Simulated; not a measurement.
Cu, configuration [Ar] 3d9.5 4s1 4p0.5 (fractional occupations, a model configuration).

Method: non-relativistic Kohn-Sham, SCAN, spin-polarised, spherical densities, point nucleus; open shells are filled with parallel spins first; meta-GGA in the generalised Kohn-Sham scheme; computed with a radial shooting solver on a logarithmic mesh with Libxc functionals.

Energy parts (hartree):
part                       energy
total                 -1640.57959
kinetic                1639.40490
electron-nucleus      -3924.03589
Hartree                 711.27391
exchange-correlation    -67.22251

Orbitals (lengths in bohr, moments of r in powers of bohr; <r^-3> diverges for s and p1/2):
orbital,occ.,eigenvalue (hartree),<r>,<r^4>,<r^-3>
1s up,1,-322.5497,0.05292,0.00003595,-
1s down,1,-322.5478,0.05292,0.00003595,-
2s up,1,-38.75239,0.2383,0.007781,-
2s down,1,-38.74021,0.2382,0.007773,-
2p up,3,-33.91672,0.2078,0.005647,674.3
2p down,3,-33.90697,0.2077,0.005641,674.5
3s up,1,-4.36695,0.7200,0.5863,-
3s down,1,-4.34377,0.7202,0.5843,-
3p up,3,-2.83950,0.7516,0.7969,84.88
3p down,3,-2.81551,0.7512,0.7867,84.74
3d up,5,-0.32405,0.9942,6.247,7.812
3d down,4.5,-0.29182,0.9704,5.258,7.960
4s up,1,-0.23814,2.777,145.1,-
4p up,0.5,-0.06573,4.131,833.4,1.985

The highest occupied level is 4p up at -1.789 eV. The spin density at the nucleus is 5.744 e/bohr^3 (1s 0.048, 2s -0.227, 3s 0.262, 4s 5.662), a Fermi contact field of 301 T. Summed over all electrons, <r^2> = 37.61 bohr^2, which gives a Langevin (diamagnetic) susceptibility term of -29.8 x 10^-6 cm^3/mol. Virial ratio -V/T = 2.00072.

Empty levels of this run are not shown, since the potential may be unsettled where no density lies.

Cost: the calculation behind this took 0.24 s (wall time) on one thread (processor not recorded).
